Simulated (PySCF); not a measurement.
Choosing a molecule for a target property.

Species are written as SMILES; each is one conformer at its optimised geometry, gas phase, non-relativistic unless stated; the electronic structure was computed with PySCF and density fitting.

The conformers computed, where there is a choice (atom-mapped SMILES and torsion angles):
- `[CH3:1][C:2]([CH3:3])([CH3:4])[c:5]1[cH:6][cH:7][cH:8][cH:9][cH:10]1`: C1–C2–C5–C6 -120°
- `[CH2:1]=[CH:2][C:3]([F:4])([F:5])[C:6]([F:7])([F:8])[C:9]([F:10])([F:11])[F:12]`: C1–C2–C3–F4 128°, C2–C3–C6–F7 -59°, C3–C6–C9–F10 178°
- `[CH3:1][CH2:2][CH2:3][Se:4][C@H:5]([F:6])[C:7]([F:8])([F:9])[F:10]`: C1–C2–C3–Se4 60°, C2–C3–Se4–C5 61°, C3–Se4–C5–F6 -84°, Se4–C5–C7–F8 173°
- `[CH3:1][O:2][SiH2:3][C@@H:4]1[CH2:5][CH2:6][C@@H:7]1[F:8]`: C1–O2–Si3–C4 176°, O2–Si3–C4–C5 -67°

The conformers of `O=C1CCCCCCCCCC1` aren't listed.

Task: Wanted: static isotropic polarisability between 80 au and 100 au (CAM-B3LYP/def2-SVPD) and lowest triplet excitation (Tamm–Dancoff) above 4 eV (TDA CAM-B3LYP/def2-SVPD), at PBE0-D3(BJ)/def2-SVP geometries. Which candidate meets both?
A. `BCB` (CH6B2)
B. `O=C1CCCCCCCCCC1` (C11H20O)
C. `C(C)(C)(c1ccccc1)C` (C10H14)
D. `CCC[Se][C@H](F)C(F)(F)F` (C5H8F4Se)
E. `C=CC(F)(F)C(F)(F)C(F)(F)F` (C5H3F7)

Result: D. Computed values:
```
                           species  static isotropic polarisability  lowest triplet excitation (Tamm–Dancoff)
                       BCB (CH6B2)                          42.8 au                                   4.98 eV
C=CC(F)(F)C(F)(F)C(F)(F)F (C5H3F7)                          65.9 au                                   4.35 eV
CCC[Se][C@H](F)C(F)(F)F (C5H8F4Se)                          91.6 au                                   4.51 eV
       C(C)(C)(c1ccccc1)C (C10H14)                         115.9 au                                   4.07 eV
         O=C1CCCCCCCCCC1 (C11H20O)                         127.1 au                                   3.86 eV
```

Task: Wanted: smallest rotational constant between 0.6 GHz and 0.77 GHz (PBE0-D3(BJ)/def2-SVP) and lowest singlet excitation above 5.5 eV (TDDFT CAM-B3LYP/def2-SVPD), at PBE0-D3(BJ)/def2-SVP geometries. Which candidate meets both?
A. `CCC[Se][C@H](F)C(F)(F)F` (C5H8F4Se)
B. `C=CC(F)(F)C(F)(F)C(F)(F)F` (C5H3F7)
C. `CC(C)(C)c1ccccc1` (C10H14)
D. `BCB` (CH6B2)

Result: B. Computed values:
```csv
species,smallest rotational constant,lowest singlet excitation
CCC[Se][C@H](F)C(F)(F)F (C5H8F4Se),0.517 GHz,5.03 eV
C=CC(F)(F)C(F)(F)C(F)(F)F (C5H3F7),0.717 GHz,7.57 eV
CC(C)(C)c1ccccc1 (C10H14),0.819 GHz,5.43 eV
BCB (CH6B2),8.440 GHz,5.62 eV
```

Task: Wanted: HOMO energy between -10 eV and -9 eV (CAM-B3LYP/def2-SVPD) and HOMO–LUMO gap above 10.5 eV (CAM-B3LYP/def2-SVPD), at PBE0-D3(BJ)/def2-SVP geometries. Which candidate meets both?
A. `C=CC(F)(F)C(F)(F)C(F)(F)F` (C5H3F7)
B. `O=C1CCCCCCCCCC1` (C11H20O)
C. `CCC[Se][C@H](F)C(F)(F)F` (C5H8F4Se)
D. `CO[SiH2][C@@H]1CC[C@@H]1F` (C5H11FOSi)
E. `C(B)B` (CH6B2)
F. `CC(C)(C)c1ccccc1` (C10H14)

Result: D. Computed values:
| species | HOMO energy | HOMO–LUMO gap |
| --- | --- | --- |
| C(B)B (CH6B2) | -10.48 eV | 9.67 eV |
| C=CC(F)(F)C(F)(F)C(F)(F)F (C5H3F7) | -10.31 eV | 10.30 eV |
| CO[SiH2][C@@H]1CC[C@@H]1F (C5H11FOSi) | -9.44 eV | 10.64 eV |
| O=C1CCCCCCCCCC1 (C11H20O) | -8.60 eV | 9.16 eV |
| CCC[Se][C@H](F)C(F)(F)F (C5H8F4Se) | -8.29 eV | 8.87 eV |
| CC(C)(C)c1ccccc1 (C10H14) | -8.17 eV | 9.05 eV |

Task: Wanted: dipole moment below 0.6 D (CAM-B3LYP/def2-SVPD) and electronic spatial extent ⟨r²⟩ about the centre of nuclear charge below 2000 bohr² (CAM-B3LYP/def2-SVPD), at PBE0-D3(BJ)/def2-SVP geometries. Which candidate meets both?
A. `CO[SiH2][C@@H]1CC[C@@H]1F` (C5H11FOSi)
B. `CC(C)(C)c1ccccc1` (C10H14)
C. `CCC[Se][C@H](F)C(F)(F)F` (C5H8F4Se)
D. `C=CC(F)(F)C(F)(F)C(F)(F)F` (C5H3F7)
E. `BCB` (CH6B2)

Result: B. Computed values:
```csv
species,dipole moment,electronic spatial extent ⟨r²⟩ about the centre of nuclear charge
CC(C)(C)c1ccccc1 (C10H14),0.40 D,1570 bohr²
BCB (CH6B2),0.79 D,201 bohr²
CO[SiH2][C@@H]1CC[C@@H]1F (C5H11FOSi),1.47 D,1439 bohr²
C=CC(F)(F)C(F)(F)C(F)(F)F (C5H3F7),2.65 D,1680 bohr²
CCC[Se][C@H](F)C(F)(F)F (C5H8F4Se),3.37 D,2144 bohr²
```

Wall-clock times: TDDFT CAM-B3LYP/def2-SVPD (6 runs, 9 to 32 atoms), 36 s to 6.8 min each; PBE0-D3(BJ)/def2-SVP geometry optimisation (4 runs, 9 to 24 atoms), 17 s to 8.8 min each. They ran on 1 to 2 threads of AMD EPYC or Intel Xeon Platinum 8488C (where recorded). Each time covers all that its run computed. Some hosts were shared with other jobs, which can slow a run.
